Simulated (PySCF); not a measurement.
CH₄OSeZn (SMILES C[O][Zn][SeH]), singlet, at a GFN2-xTB geometry (such geometries of metal compounds can be far from the true shape).

The PySCF input:
```python
from pyscf import gto, scf, dft, solvent

mol = gto.M(
    atom='''
Zn   -0.300526   -0.518637   -0.335821
O     0.952177   -0.804295   -1.506521
C     1.272579   -1.623789   -2.588240
H     0.563436   -1.507210   -3.415009
H     2.264738   -1.317856   -2.937657
H     1.317016   -2.680703   -2.303792
Se   -0.260766    1.070125    1.304133
H    -1.516257    0.857715    1.972189
''',
    basis='6-31g',
    charge=0,
    spin=0,
    verbose=3,
)

mf = dft.RKS(mol)
mf.xc = 'pbe0'
mf = mf.PCM()
mf.with_solvent.method = 'IEF-PCM'
mf.with_solvent.eps = 1.8819
mf.with_solvent.vdw_scale = 1.1
mf.kernel()
```

**Question.** What does this run give for the HOMO-LUMO gap, nuclear repulsion energy, total energy, number of basis functions?

**Answer.** 
* **HOMO-LUMO gap**: 4.93 eV
* **nuclear repulsion energy**: 480.6239 Eh
* **total energy**: -4295.3165 Eh
* **number of basis functions**: 80
